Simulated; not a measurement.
Computed with an electronic-structure code on PBE0-D4/def2-TZVP structures; ΔE is electronic, products minus reactants. CCSD(T)/CBS adds triple-zeta CCSD(T) − MP2 to the extrapolated MP2 energy (def2 sets, frozen cores). This one scheme is used for every species. Functionals use def2-TZVPP. B3LYP here is the variant with VWN-RPA as its local correlation; programs differ in this. HSE06 is defined as in plane-wave codes. Each species was taken in one conformer, which may not be the lowest.

Reaction (ligand exchange at a B–N bond): `C#CBN=C` + PH₃ → `C#CBP` + `C=N`

```tsv
level	ΔE (kcal/mol)	difference from CCSD(T)/CBS
LDA (SPW92)	23.1	5.1
PBE-D4	19.5	1.5
revPBE-D4	18.5	0.5
BLYP-D4	20.9	2.9
r2SCAN-D4	19.3	1.3
B97M-V	18.1	0.1
PBE0-D4	18.8	0.8
B3LYP-D4	20.4	2.4
r2SCANh-D4	19.1	1.1
HSE06-D4	18.8	0.8
BHLYP-D4	19.7	1.7
CAM-B3LYP-D4	21.3	3.3
ωB97X-V	18.6	0.6
ωB97M-V	19.8	1.8
B2PLYP	19.8	1.8
PBE-QIDH	18.3	0.3
PBE	19.7	1.7
revPBE	18.7	0.7
PBE0	19.0	1.0
r2SCANh	19.1	1.1
r2SCAN0	19.0	1.0
HSE06	19.0	1.0
BHLYP	20.2	2.2
CAM-B3LYP	21.5	3.5
RPA@PBE/def2-TZVPP	17.3	-0.7
HF/def2-SVP	21.3	3.3
MP2/def2-SVP	22.4	4.4
CCSD/def2-SVP	22.1	4.1
CCSD(T)/def2-SVP	22.2	4.2
HF/def2-TZVPP	18.2	0.2
MP2/def2-TZVPP	18.7	0.7
SCS-MP2/def2-TZVPP	18.9	0.9
CCSD/def2-TZVPP	18.4	0.4
CCSD(T)/def2-TZVPP	18.3	0.3
HF/def2-QZVPP	18.2	0.2
MP2/def2-QZVPP	18.5	0.5
SCS-MP2/def2-QZVPP	18.7	0.7
HF/CBS(def2)	18.3	0.3
MP2/CBS(def2)	18.4	0.4
CCSD/CBS(def2)	18.2	0.2
CCSD(T)/CBS	18.0	0
```

Largest T1 diagnostic among the species: 0.017.

From BLYP to BHLYP (50 % exact exchange), in def2-TZVPP and without D4, ΔE moves by −1.2 kcal/mol. At CCSD(T), def2-SVP lies +4.2 kcal/mol from the extrapolated value and def2-TZVPP +0.3 kcal/mol. Leaving LDA and LC-ωPBE aside and taking each functional with its dispersion term where it has one, the values spread over 3.2 kcal/mol, from B97M-V to CAM-B3LYP-D4. LDA lies +3.4 kcal/mol from PBE without D4.

CCSD(T)/CBS has its own doubt, a few kJ/mol and more with outer-core shells, so smaller differences from it don't rank the levels.

Wall-clock times of runs on species here (4 to 9 atoms): CCSD(T)/def2-SVP single point (4 runs), 0.2 to 8.5 s each; PBE-D4/def2-TZVPP single point (4 runs), 0.7 to 4 s each; B3LYP-D4/def2-TZVPP single point (4 runs), 0.85 to 7.5 s each; wB97X-V/def2-TZVPP single point (4 runs), 2 to 9.6 s each; PBE0-D4/def2-TZVP relaxation (4 runs), 2.5 to 66 s each; PBE0-D4/def2-TZVP vibrational analysis (4 runs), 8.5 s to 3.9 min each. They ran on 2 threads of Arm Neoverse V1 or Intel Xeon at 2.7 GHz (where recorded). Some hosts were shared, and the program was a development build.
